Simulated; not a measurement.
Species: the radon ion Rn+. Configuration: [Xe] 4f13.5 5d10 6s2 6p5.5 (fractional occupations, a model configuration). Method: scalar-relativistic Kohn-Sham, SCAN, spin-polarised, spherical densities, finite nucleus; open shells are filled with parallel spins first (spin-orbit coupling, left out, can overturn this in heavy ions); meta-GGA in the generalised Kohn-Sham scheme; Fermi nuclear charge, rms radius 5.6915 fm; computed with a radial shooting solver on a logarithmic mesh with Libxc functionals.

Unscreened Slater integrals over Kohn-Sham orbitals (cm^-1). They are taken over the spin-up orbitals.

integral    value
F0(6p,6p)   86701
F2(6p,6p)   47173
F0(6p,6s)   95301
G1(6p,6s)   59472
F0(6p,5d)  106740
F2(6p,5d)   33900
G1(6p,5d)   11159
G3(6p,5d)   10091
F0(6s,6s)  108360
F0(6s,5d)  128590
G2(6s,5d)   23419
F0(5d,5d)  186910
F2(5d,5d)   98649
F4(5d,5d)   66623

Derived for the open shells (J is the average intra-shell exchange parameter used in DFT+U). 6p: J = F2/5 = 9435 cm^-1.

Run time: the calculation behind this took 0.4 s of wall time on one thread (processor not recorded).
